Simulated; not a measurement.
Results of a calculation; reference values are marked as such.
Task: Ionisation of the hassium ion Hs3+, [Rn] 5f14 6d4 7s1, to Hs4+, [Rn] 5f14 6d4, under several functionals. Scalar-relativistic Kohn-Sham, spin-polarised, spherical densities, point nucleus; open shells are filled with parallel spins first (spin-orbit coupling, left out, can overturn this in heavy ions); a radial shooting solver on a logarithmic mesh with Libxc functionals. The NIST Atomic Spectra Database gives 37.7 eV (semi-empirical). Rank these functionals by the error of their Delta-SCF ionisation energy: XLYP; revPBE; HCTH/407; PW91; PBEsol; BLYP; BP86.

Result: From best to worst: BLYP 39.021 eV (+1.321); XLYP 39.036 eV (+1.336); revPBE 39.153 eV (+1.453); PBEsol 39.306 eV (+1.606); HCTH/407 39.317 eV (+1.617); PW91 39.331 eV (+1.631); BP86 39.334 eV (+1.634). Open shells are spherical and high-spin; term and fine-structure splittings are not resolved. Spin-orbit splitting is averaged out at the scalar-relativistic level.

Time and hardware: 14 timed runs behind this took 0.43 to 0.5 s of wall time each (median 0.45 s), on one thread (processor not recorded).
